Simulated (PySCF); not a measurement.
## How methods differ on the ionisation energy of Po⁺

Po⁺ [Xe] 4f14 5d10 6s2 6p3 (4S) → Po²⁺ [Xe] 4f14 5d10 6s2 6p2 (3P), as a difference of total energies. Computed with PySCF 2.14 in aug-cc-pVTZ-DK3, with scalar relativity by spin-free X2C-1e. Correlated levels: valence: [Xe] 4f14 5d10 frozen. The calculations carry no spin-orbit coupling.

```
           method  ionisation energy (eV)
              UHF                  17.498
    MP2 (valence)                  17.851
SCS-MP2 (valence)                  17.741
   CCSD (valence)                  17.858
CCSD(T) (valence)                  17.878
```

Problem. How much does correlation contribute at CCSD(T) (valence)?

Solution. 17.878 − (17.498) = 0.380 eV, measured against UHF.

Spin-orbit coupling is strong in these open shells (close to jj coupling). The scalar numbers leave it out and a first-order estimate fails, so it can dominate the gap to the real levels.

Errors of the correlated levels include the incompleteness of this basis and the frozen core.

For comparison: 19.3 ± 1.7 eV (semi-empirical (NIST evaluation); NIST Atomic Spectra Database, ionization energies).
